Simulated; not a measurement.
Reactions of `[SiH3][CH2][GaH2]`.

Calculated with an electronic-structure code (gas phase, PBE0-D4/def2-TZVP geometries, no zero-point term in ΔE). CBS: MP2 limit from def2 TZ/QZ plus the TZ coupled-cluster correction, frozen cores. This one scheme is used for every species. DFT in def2-TZVPP. For Ga, Ge outer-core shells are correlated without core-valence functions, which leaves a few kJ/mol of doubt a bond. Scalar relativity is left out up to krypton. One conformer a species, not always the lowest.

```
                                                                   reaction  r2SCAN-D4 (kJ/mol)
 `[SiH3][CH2][GaH2]` + `[OH][Ge][Cl]` → `[SiH3][O][Ge][Cl]` + `[CH3][GaH2]`                 -83
                      `[SiH3][CH2][GaH2]` + PH₃ → `[PH2][GaH2]` + `C[SiH3]`                 -56
          `[SiH3][CH2][GaH2]` + dimethylamine → `C[N](C)[GaH2]` + `C[SiH3]`                 -61
                     `[SiH3][CH2][GaH2]` + `BC` → `C[BH][GaH2]` + `C[SiH3]`                   9
`[SiH3][CH2][GaH2]` + `O[Si]1(O)CO1` → `O[Si]1(O[SiH3])CO1` + `[CH3][GaH2]`                 -90
```

(1) Give the CCSD(T)/CBS values in the same order. (Best estimate.)

Largest T1 diagnostic: 0.015, for `C[N](C)[GaH2]`.

Answers

(1) The program gave: -85, -47, -58, 16, -92 kJ/mol.

Wall-clock times of runs on species here: PBE0-D4/def2-TZVP vibrational analysis (12 runs), 8.5 s to 3.2 min each. They ran on 2 to 4 threads of various AMD EPYC and Arm Neoverse processors (where recorded). Some shared hosts; development build.
